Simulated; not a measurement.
Reactions of CH$_{5}$BFIn (`[BH2][InH][CH2]F`).

Program: an electronic-structure code. Geometries: PBE0-D4/def2-TZVP. ΔE: electronic, gas phase. CBS: MP2 limit from def2 TZ/QZ plus the TZ coupled-cluster correction, frozen cores. This one scheme is used for every species, atoms too. No spin–orbit coupling; open shells (•) take unrestricted orbitals. Spin–orbit coupling would lower the free atoms: a little for B, C, F; strongly for In. Elements past krypton have def2 core potentials. For In outer-core shells are correlated without core-valence functions, so the limit isn't a true one: a few kJ/mol of doubt a bond, and 10 to 20 or more in all where bonds break to atoms. Each species was taken in one conformer, which may not be the lowest.

```json
{"reaction": "`[BH2][InH][CH2]F` + `C1N[SiH2]1` → `BN1C[SiH2]1` + `F[CH2][InH2]`", "HF/CBS(def2) (kJ/mol)": "-160"}
{"reaction": "`[BH2][InH][CH2]F` → `[BH2][InH][F]` + `[CH2]` (triplet)", "HF/CBS(def2) (kJ/mol)": "113"}
{"reaction": "`[BH2][InH][CH2]F` + H₂ → `F[CH2][InH2]` + BH₃", "HF/CBS(def2) (kJ/mol)": "-53"}
{"reaction": "`[BH2][InH][CH2]F` → B• + C• + F• + 5 H• + In•", "HF/CBS(def2) (kJ/mol)": "1976"}
{"reaction": "`[BH2][InH][CH2]F` + `C[SiH3]` → `BC[SiH3]` + `F[CH2][InH2]`", "HF/CBS(def2) (kJ/mol)": "-28"}
{"reaction": "`[BH2][InH][CH2]F` + `CO[SiH2]N` → `BN[SiH2]OC` + `F[CH2][InH2]`", "HF/CBS(def2) (kJ/mol)": "-149"}
{"reaction": "`[BH2][InH][CH2]F` + `F[C@H]1C[Si@@H]1F` → `F[CH2][InH][F]` + `B[Si@@H]1C[C@H]1F`", "HF/CBS(def2) (kJ/mol)": "56"}
{"reaction": "`[BH2][InH][CH2]F` + CH₄ → `[CH3][InH][CH2]F` + BH₃", "HF/CBS(def2) (kJ/mol)": "16"}
{"reaction": "`[BH2][InH][CH2]F` + `CO[SiH](O)F` → `B[Si](O)(F)OC` + `F[CH2][InH2]`", "HF/CBS(def2) (kJ/mol)": "19"}
{"reaction": "`[BH2][InH][CH2]F` + H–F → `[BH2][InH][F]` + `CF`", "HF/CBS(def2) (kJ/mol)": "-145"}
```

Question: Give the CCSD(T)/CBS values in the same order. (Estimate.)

Answer: the program gave: -149, 261, -19, 2687, -24, -139, 29, 19, 25, -117 kJ/mol.

Largest T1 diagnostic: 0.017, for `B[Si@@H]1C[C@H]1F`.

Wall-clock times of runs on species here (2 to 13 atoms): PBE0-D4/def2-TZVP relaxation (21 runs), 0.15 to 75 s each on 2 to 4 threads, plus one NVIDIA H100 GPU for 2 of the runs; PBE0-D4/def2-TZVP vibrational analysis (15 runs), 0.15 s to 3 min each on 2 to 4 threads. They ran on various AMD EPYC, Arm Neoverse and Intel Xeon processors (where recorded). Some hosts and some GPUs were shared, and the program was a development build.
